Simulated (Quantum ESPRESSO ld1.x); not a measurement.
All-electron atom: the palladium ion Pd7+ in [Kr] 4d3. Method: scalar-relativistic Kohn-Sham, relativistic LDA (MacDonald-Vosko exchange, VWN5 correlation), spin-unpolarised, spherical densities, point nucleus; computed with ld1.x of Quantum ESPRESSO 7.5.

Unscreened Slater integrals over Kohn-Sham orbitals (eV).

integral    value
F0(4d,4d)  21.730
F2(4d,4d)  11.181
F4(4d,4d)  7.4743
F0(4d,4p)  23.201
F2(4d,4p)  11.895
G1(4d,4p)  15.097
G3(4d,4p)  9.3907
F0(4d,4s)  23.838
G2(4d,4s)  11.451
F0(4d,3d)  28.768
F2(4d,3d)  6.3548
F4(4d,3d)  2.9109
G0(4d,3d)  2.0991
G2(4d,3d)  2.4432
G4(4d,3d)  1.8618
F0(4d,3p)  28.446
F2(4d,3p)  6.3435
G1(4d,3p)  1.4276
G3(4d,3p)  1.4598
F0(4p,4p)  25.064
F2(4p,4p)  13.238
F0(4p,4s)  25.889
G1(4p,4s)  17.667
F0(4p,3d)  32.266
F2(4p,3d)  7.9563
G1(4p,3d)  2.5764
G3(4p,3d)  2.5177
F0(4p,3p)  32.017
F2(4p,3p)  8.3322
G0(4p,3p)  2.1600
G2(4p,3p)  2.5808
F0(4s,4s)  26.819
F0(4s,3d)  34.073
G2(4s,3d)  2.8796
F0(4s,3p)  33.799
G1(4s,3p)  2.8630
F0(3d,3d)  69.322
F2(3d,3d)  34.449
F4(3d,3d)  21.955
F0(3d,3p)  66.369
F2(3d,3p)  32.068
G1(3d,3p)  36.987
G3(3d,3p)  23.683
F0(3p,3p)  64.664
F2(3p,3p)  32.553

Derived for the open shells (J is the average intra-shell exchange parameter used in DFT+U). 4d: Racah B = F2/49 - 5 F4/441 = 0.1434 eV, C = 35 F4/441 = 0.5932 eV, C/B = 4.14, F4/F2 = 0.668, J = (F2 + F4)/14 = 1.333 eV.

The run behind this needed 1.5 s (wall time) on one thread (processor not recorded).
